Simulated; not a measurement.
Reaction (redistribution): `N[SiH2]P` + `C#[C][AlH][F]` → `C#C[SiH2]N` + `[F][AlH][PH2]`

Gas-phase electronic energies from the program, PBE0-D4/def2-TZVP geometries. CCSD(T)/CBS is the MP2 limit (def2-TZVPP, def2-QZVPP) plus CCSD(T) − MP2 in def2-TZVPP, frozen cores. DFT in def2-TZVPP. B3LYP here is the variant with VWN-RPA as its local correlation; programs differ in this. HSE06 is defined as in plane-wave codes. Each species was taken in one conformer, which may not be the lowest.

`N[SiH2]P`:

```xyz
9

N     0.286   -0.566    1.440
Si    0.023    0.575    0.183
P     0.540   -0.415   -1.779
H    -0.253   -1.414    1.495
H     0.564   -0.250    2.355
H     0.961    1.703    0.422
H    -1.359    1.139    0.124
H    -0.569   -1.304   -1.696
H    -0.194    0.533   -2.544
```

`C#[C][AlH][F]`:

Cartesian coordinates in Å:
```
C -1.780 -0.070 0.500
C -0.617 -0.029 0.167
Al 1.214 0.071 -0.306
F 1.699 -0.735 -1.656
H -2.806 -0.110 0.789
H 2.290 0.872 0.506
```

`C#C[SiH2]N`:

```xyz
9

C     0.465   -0.056    2.375
C     0.474    0.046    1.173
Si    0.464    0.195   -0.658
N    -1.021   -0.191   -1.417
H     0.461   -0.146    3.438
H     1.500   -0.732   -1.171
H     0.792    1.605   -0.976
H    -1.807    0.431   -1.316
H    -1.328   -1.151   -1.448
```

`[F][AlH][PH2]`:

```xyz
6

F     0.681    2.024   -0.610
Al   -0.392    0.813   -0.278
P     0.344   -0.911    1.079
H    -1.857    0.974   -0.839
H    -0.339   -1.876    0.289
H     1.564   -1.025    0.359
```

```csv
level,ΔE (kcal/mol),difference from CCSD(T)/CBS
LDA (SPW92),-3.8,-1.4
PBE-D4,-3.0,-0.6
revPBE-D4,-2.4,0.0
r2SCAN-D4,-2.6,-0.2
PBE0-D4,-2.8,-0.4
B3LYP-D4,-2.3,0.1
r2SCANh-D4,-2.6,-0.2
r2SCAN0-D4,-2.6,-0.2
HSE06-D4,-2.9,-0.5
CAM-B3LYP-D4,-2.4,0.0
ωB97X-V,-2.3,0.1
ωB97M-V,-2.4,0.0
B2PLYP,-2.6,-0.2
PBE-QIDH,-2.8,-0.4
PBE,-3.2,-0.8
revPBE,-3.1,-0.7
BLYP,-2.8,-0.4
r2SCAN,-2.7,-0.3
PBE0,-3.0,-0.6
B3LYP,-2.7,-0.3
r2SCANh,-2.6,-0.2
r2SCAN0,-2.6,-0.2
HSE06,-3.1,-0.7
BHLYP,-2.6,-0.2
CAM-B3LYP,-2.6,-0.2
LC-ωPBE,-2.7,-0.3
RPA@PBE/def2-TZVPP,-2.0,0.4
HF/def2-SVP,-2.1,0.3
MP2/def2-SVP,-2.2,0.2
CCSD/def2-SVP,-2.1,0.3
CCSD(T)/def2-SVP,-2.1,0.3
HF/def2-TZVPP,-2.2,0.2
MP2/def2-TZVPP,-2.6,-0.2
SCS-MP2/def2-TZVPP,-2.4,0.0
CCSD/def2-TZVPP,-2.4,0.0
CCSD(T)/def2-TZVPP,-2.5,-0.1
HF/def2-QZVPP,-2.2,0.2
SCS-MP2/def2-QZVPP,-2.4,0.0
MP2/CBS(def2),-2.6,-0.2
CCSD/CBS(def2),-2.4,0.0
CCSD(T)/CBS,-2.4,0
```

Largest T1 diagnostic among the species: 0.014.

Leaving LDA and LC-ωPBE aside and taking each functional with its dispersion term where it has one, the values, not all of them listed here, spread over 1.3 kcal/mol, from PBE-D4 to B97M-V.

CCSD(T)/CBS has its own doubt, a few kJ/mol and more with outer-core shells, so smaller differences from it don't rank the levels.

Wall times of runs on species here (6 to 9 atoms): CCSD(T)/def2-SVP single point (4 runs), 0.7 to 3.3 s each; PBE-D4/def2-TZVPP single point (4 runs), 1.4 to 3.7 s each; B3LYP-D4/def2-TZVPP single point (4 runs), 1.9 to 7 s each; r2SCANh-D4/def2-TZVPP single point (4 runs), 2.5 to 6.5 s each; MP2/def2-QZVPP single point (4 runs), 6.5 to 26 s each; PBE0-D4/def2-TZVP vibrational analysis (4 runs), 34 s to 2.8 min each. They ran on 2 threads of various Arm Neoverse and Intel Xeon processors (where recorded). Some hosts were shared, so the times are rough. The program was a development build.
